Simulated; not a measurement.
Calculated with an electronic-structure code (gas phase, PBE0-D4/def2-TZVP geometries, no zero-point term in ΔE). CBS: MP2 limit from def2 TZ/QZ plus the TZ coupled-cluster correction, frozen cores. This one scheme is used for every species. Functionals use def2-TZVPP. B3LYP here is the variant with VWN-RPA as its local correlation; programs differ in this. For Ge outer-core shells are correlated without core-valence functions, which leaves a few kJ/mol of doubt a bond. Scalar relativity is left out up to krypton. Each species was taken in one conformer, which may not be the lowest.

`BOC=N` + `O[SiH2][GeH3]` → `BO[SiH2][GeH3]` + `N=CO`  (ligand exchange at a B–O bond)

```csv
level,ΔE (kcal/mol),difference from CCSD(T)/CBS
PBE-D4,-8.0,-1.2
r2SCAN-D4,-7.9,-1.1
PBE0-D4,-7.8,-1.0
B3LYP-D4,-7.5,-0.7
ωB97M-V,-7.3,-0.5
B2PLYP,-7.0,-0.2
PBE,-7.6,-0.8
PBE0,-7.4,-0.6
B3LYP,-6.9,-0.1
HF/def2-TZVPP,-6.4,0.4
MP2/def2-TZVPP,-7.1,-0.3
SCS-MP2/def2-TZVPP,-6.8,0.0
CCSD(T)/def2-TZVPP,-6.9,-0.1
SCS-MP2/def2-QZVPP,-6.8,0.0
MP2/CBS(def2),-7.0,-0.2
CCSD/CBS(def2),-6.7,0.1
CCSD(T)/CBS,-6.8,0
```

Largest T1 diagnostic among the species: 0.015.

CCSD(T)/CBS has its own doubt, a few kJ/mol and more with outer-core shells, so smaller differences from it don't rank the levels.

Wall-clock times of runs on species here (6 to 11 atoms): PBE-D4/def2-TZVPP single point (4 runs), 0.9 to 4.6 s each on 2 to 4 threads; CCSD(T)/def2-QZVPP single point, 9.2 min on 2 threads. They ran on Arm Neoverse V1 or Arm Neoverse V2 (where recorded). Some hosts were shared, and the program was a development build.
